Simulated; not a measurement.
Ac2+, 87 electrons, occupied as [Rn] 7s1 (the NIST ground configuration). Calculated with a radial shooting solver on a logarithmic mesh with Libxc functionals: scalar-relativistic Kohn-Sham, BLYP, spin-polarised, spherical densities, point nucleus; open shells are filled with parallel spins first (spin-orbit coupling, left out, can overturn this in heavy ions).

Unscreened Slater integrals over Kohn-Sham orbitals (hartree). They are taken over the spin-up orbitals. Empty in this configuration: 6d.

| integral | value |
|---|---|
| F0(7s,7s) | 0.24394 |
| F0(7s,6p) | 0.29267 |
| G1(7s,6p) | 0.033188 |
| F0(7s,6s) | 0.30087 |
| G0(7s,6s) | 0.014790 |
| F0(7s,5d) | 0.31523 |
| G2(7s,5d) | 0.013616 |
| F0(7s,6d) | 0.26686 |
| G2(7s,6d) | 0.10263 |
| F0(6p,6p) | 0.46173 |
| F2(6p,6p) | 0.25275 |
| F0(6p,6s) | 0.50330 |
| G1(6p,6s) | 0.31524 |
| F0(6p,5d) | 0.56290 |
| F2(6p,5d) | 0.18862 |
| G1(6p,5d) | 0.059063 |
| G3(6p,5d) | 0.055389 |
| F0(6p,6d) | 0.35772 |
| F2(6p,6d) | 0.16824 |
| G1(6p,6d) | 0.17796 |
| G3(6p,6d) | 0.11215 |
| F0(6s,6s) | 0.56460 |
| F0(6s,5d) | 0.66395 |
| G2(6s,5d) | 0.12047 |
| F0(6s,6d) | 0.37251 |
| G2(6s,6d) | 0.084948 |
| F0(5d,5d) | 0.93608 |
| F2(5d,5d) | 0.49639 |
| F4(5d,5d) | 0.33706 |
| F0(5d,6d) | 0.39345 |
| F2(5d,6d) | 0.084443 |
| F4(5d,6d) | 0.035614 |
| G0(5d,6d) | 0.015395 |
| G2(5d,6d) | 0.020039 |
| G4(5d,6d) | 0.017052 |
| F0(6d,6d) | 0.30756 |
| F2(6d,6d) | 0.16514 |
| F4(6d,6d) | 0.11063 |

The run behind this took 0.36 s of wall time on one thread of AMD EPYC 7R43. The host was shared, so the time is rough.
